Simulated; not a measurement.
Species: the americium ion Am88+. Configuration: [He] 2s2 2p3.

Method: non-relativistic Kohn-Sham, LDA (Slater exchange, Perdew-Wang correlation), spin-unpolarised, spherical densities, point nucleus; relativity is left out, which matters for an element this heavy; computed with a radial shooting solver on a logarithmic mesh with Libxc functionals.

Energy parts (hartree):
| part | energy |
|---|---|
| total | -14243.0467 |
| kinetic | 14242.2117 |
| electron-nucleus | -28902.5927 |
| Hartree | 522.9418 |
| exchange-correlation | -105.6075 |

Orbitals (lengths in bohr, moments of r in powers of bohr; r(90%) holds 90 % of the orbital's charge):
orbital  occ.  eigenvalue (hartree)  r(90%)       <r^4>
1s          2             -4324.867  0.0282   2.855e-07
2s          2             -1028.383  0.0988  0.00003954
2p          3             -1016.176  0.0872  0.00002388

The highest occupied level is 2p at -27652 eV. Virial ratio -V/T = 2.00006. For comparison, the ionisation energy in NIST's Atomic Spectra Database is 28500 eV (theoretical). In exact Kohn-Sham theory the highest level is minus the ionisation energy; the functional's error, spin-orbit coupling or QED terms that a run lacks, the filling of open shells and the uncertainty of a tabulated value can all part the two. Summed over all electrons, <r^2> = 0.02118 bohr^2, which gives a Langevin (diamagnetic) susceptibility term of -0.0168 x 10^-6 cm^3/mol. The electron density at the nucleus is 6.044e+05 e/bohr^3. The density falls to 0.001 e/bohr^3 at r = 0.25 bohr.

Beside tabulated values, note that spin-unpolarised runs miss the spin-polarisation part of the exchange energy of open shells.

The calculation behind this took 0.02 s of wall time on one thread (processor not recorded).
